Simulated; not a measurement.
Md III, configuration [Rn] 5f13.

Calculated with a radial shooting solver on a logarithmic mesh with Libxc functionals: scalar-relativistic Kohn-Sham, BLYP, spin-unpolarised, spherical densities, point nucleus.

Energy parts (hartree):
part                       energy
total                 -35654.7165
kinetic                44096.3864
electron-nucleus      -92219.9719
Hartree                13031.4140
exchange-correlation    -562.5450

Orbitals (lengths in bohr, moments of r in powers of bohr; r(90%) holds 90 % of the orbital's charge):
orbital  occ.  eigenvalue (hartree)       <r^4>  r(90%)
1s          2             -5391.829   1.158e-07  0.0221
2s          2             -1046.537  0.00001510  0.0776
2p          6             -834.6463  0.00001547  0.0779
3s          2             -272.1366   0.0005322   0.188
3p          6             -214.6377   0.0006937   0.202
3d         10             -172.3829   0.0005440   0.190
4s          2             -73.26612     0.01028   0.392
4p          6             -54.59558     0.01518   0.433
4d         10             -38.49543     0.01860   0.457
4f         14             -22.31543     0.01867   0.459
5s          2             -17.27940      0.1653   0.782
5p          6             -11.27949      0.2856   0.897
5d         10              -5.74175      0.5493    1.06
5f         13              -0.74085       4.785    1.74
6s          2              -2.82706       4.099    1.75
6p          6              -1.47273       12.04    2.29

The highest occupied level is 5f at -20.160 eV. For comparison, the ionisation energy in NIST's Atomic Spectra Database is 24.3 eV (semi-empirical). In exact Kohn-Sham theory the highest level is minus the ionisation energy, but local and semilocal functionals leave it too shallow, through self-interaction and a potential that decays too fast; potentials with the right tail come closer. Summed over all electrons, <r^2> = 52.11 bohr^2, which gives a Langevin (diamagnetic) susceptibility term of -41.3 x 10^-6 cm^3/mol. The density falls to 0.001 e/bohr^3 at r = 3.48 bohr.

Beside tabulated values, note that spin-unpolarised runs miss the spin-polarisation part of the exchange energy of open shells, and scalar-relativistic runs lack spin-orbit coupling.

Run time: the run behind this needed 0.28 s of wall time on one thread (processor not recorded).
